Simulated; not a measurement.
**Loss of C2H6: C2H7BO2 → B(OH)O + C2H6**

Species: C2H7BO2 `CCB(O)O`, singlet; B(OH)O (oxoborinic acid), singlet; C2H6 `CC`, singlet. 

Shapes, held fixed at every level: PBE0-D4/def2-TZVP. Flexible molecules stand in one conformer, not always the lowest. Programs: an electronic-structure code. The zero-point and thermal change to 298 K, harmonic and unscaled (PBE0-D4/def2-TZVP), is -8.8 kJ/mol.

```csv
level,kind,ΔH(298 K) (kJ/mol),less CCSD(T)/CBS estimate
HF/def2-TZVPP,Hartree–Fock,+79.5,-16.9
PBE-D4/def2-TZVPP,GGA,+92.4,-4.0
PBE0-D4/def2-TZVPP,global hybrid,+106.9,+10.5
r2SCAN0-D4/def2-TZVPP,global hybrid,+110.2,+13.8
wB97M-V/def2-TZVPP,range-separated hybrid,+98.7,+2.3
B2PLYP/def2-TZVPP,double hybrid,+78.1,-18.3
CCSD(T)/CBS estimate,coupled cluster or CI,+96.4,0.0
```

The highest level, CCSD(T)/CBS estimate, gives ΔH(298 K) = +96.4 kJ/mol; the levels span +78.1 to +110.2. The column of differences is taken from that level and isn't an error. No measured value is set beside it here. The CBS estimate extrapolates MP2 from def2-TZVPP and def2-QZVPP and adds CCSD(T) − MP2 in the triple-zeta set, cores frozen.

Time and hardware: 21 of the runs behind this (inputs of 4 to 12 atoms) needed 0.6 s to 4.5 min of wall time each (median 3.8 s), on 2 to 4 threads of Intel Xeon at 2.5 GHz (where recorded). Some hosts were shared, so the times are rough. The program was a development build.
